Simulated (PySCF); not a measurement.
A GIAO shielding run with PySCF (density fitting, non-relativistic, gas phase) on SMILES C(OC)(=O)c1ccco1, C$_{6}$H$_{6}$O$_{3}$:

```
{"job": {"kind": "nmr", "xc": "PBE0", "basis": "pcSseg-1"}, "charge": 0, "multiplicity": 1}
C      2.974480     0.018020    -0.554715
O      1.564946     0.135876    -0.669109
C      0.859752    -0.189785     0.422573
O      1.353276    -0.563962     1.459055
C     -0.581294    -0.037009     0.210152
C     -1.618658    -0.271972     1.082109
C     -2.798033     0.031432     0.375234
C     -2.394231     0.426678    -0.868363
O     -1.066057     0.388177    -0.976979
H      3.252446    -1.011770    -0.320866
H      3.347832     0.669006     0.238585
H      3.381161     0.315317    -1.517780
H     -1.526921    -0.615671     2.091263
H     -3.803844    -0.033155     0.735657
H     -2.949268     0.746808    -1.728729
```

Hardware: 1 thread of an x86-64 server CPU, shared host. The job also computes population analyses, field gradients, ring-centre shieldings.

(1) How large is the calculation?

(2) How long does it take?

Results:

(1) 66 electrons, 183 basis functions and 945 auxiliary functions.

(2) 19 s of wall time, with 15 SCF cycles and 5 response iterations. Times on a shared host scatter by some tens of per cent.
